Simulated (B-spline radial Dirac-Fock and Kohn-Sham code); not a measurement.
## Magnetic form factor of the 5f shell of Fm⁺

System: Fm⁺, configuration [Rn] 5f10 6d2 7s1 (an excited configuration).

Model: Dirac-Fock densities. Program: a radial finite-basis atomic code. ⟨j_K⟩ is the integral of the 5f radial density with the spherical Bessel function j_K(4πsr), s = sin θ/λ.

| s (Å⁻¹) | ⟨j0⟩ | ⟨j2⟩ | ⟨j4⟩ | ⟨j6⟩ |
| --- | --- | --- | --- | --- |
| 0 | 1.0000 | 0.0000 | 0.0000 | 0.0000 |
| 0.05 | 0.9769 | 0.0092 | 0.0000 | 0.0000 |
| 0.1 | 0.9112 | 0.0347 | 0.0006 | 0.0000 |
| 0.15 | 0.8128 | 0.0711 | 0.0027 | 0.0001 |
| 0.2 | 0.6943 | 0.1116 | 0.0074 | 0.0004 |
| 0.25 | 0.5688 | 0.1498 | 0.0152 | 0.0012 |
| 0.3 | 0.4467 | 0.1812 | 0.0259 | 0.0028 |
| 0.35 | 0.3355 | 0.2032 | 0.0387 | 0.0054 |
| 0.4 | 0.2396 | 0.2151 | 0.0525 | 0.0091 |
| 0.45 | 0.1606 | 0.2174 | 0.0664 | 0.0139 |
| 0.5 | 0.0985 | 0.2115 | 0.0792 | 0.0195 |
| 0.6 | 0.0187 | 0.1825 | 0.0991 | 0.0323 |
| 0.7 | -0.0161 | 0.1419 | 0.1092 | 0.0452 |
| 0.8 | -0.0231 | 0.1003 | 0.1096 | 0.0561 |
| 0.9 | -0.0158 | 0.0641 | 0.1024 | 0.0639 |
| 1 | -0.0033 | 0.0359 | 0.0901 | 0.0681 |
| 1.1 | 0.0091 | 0.0162 | 0.0752 | 0.0687 |
| 1.2 | 0.0189 | 0.0039 | 0.0597 | 0.0664 |
| 1.4 | 0.0282 | -0.0047 | 0.0324 | 0.0555 |
| 1.6 | 0.0267 | -0.0017 | 0.0135 | 0.0410 |

Radial moments of the shell: ⟨r²⟩ = 1.271, ⟨r⁴⟩ = 3.177, ⟨r⁶⟩ = 15.09 in powers of bohr.

Values without a named source are computed, but for edge energies of neutral atoms, which are taken from tables.
